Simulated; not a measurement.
Basis-set series for C2H6F2INZr (`C[N](C)[Zr]([F])([F])[I]`). Total charge 0; spin multiplicity 1. Zr, I takes the def2 core potential. The geometry is a stationary point of PBE0-D4/def2-TZVP. It is one conformer, not always the lowest.

```tsv
functional	basis	functions	energy (Eh)	HOMO (eV)	LUMO (eV)
PBE0-D4	def2-SVP	157	-678.69687	-7.13	-1.34
PBE0-D4	def2-TZVPP	345	-679.11083	-7.15	-1.37
ωB97M-V	def2-SVP	157	-678.80854	-9.25	0.82
ωB97M-V	def2-TZVPP	345	-679.23607	-9.29	0.64
```

(1) Give the rows for def2-QZVPP. (An estimate is asked.)

Answers

(1) Computed: 
```json
{"functional": "PBE0-D4", "basis": "def2-QZVPP", "functions": "628", "energy (Eh)": "-679.13343", "HOMO (eV)": "-7.16", "LUMO (eV)": "-1.36"}
{"functional": "ωB97M-V", "basis": "def2-QZVPP", "functions": "628", "energy (Eh)": "-679.25763", "HOMO (eV)": "-9.29", "LUMO (eV)": "0.47"}
```

Positive LUMOs are unbound and depend on the basis.

Wall-clock times of runs on this molecule (13 atoms): PBE0-D4/def2-TZVPP single point, 6.5 s; PBE0-D4/def2-TZVP vibrational analysis, 3.8 min. They ran on one NVIDIA H100 GPU, with 2 threads of AMD EPYC 7R13. The hosts and some GPUs were shared, and the program was a development build.
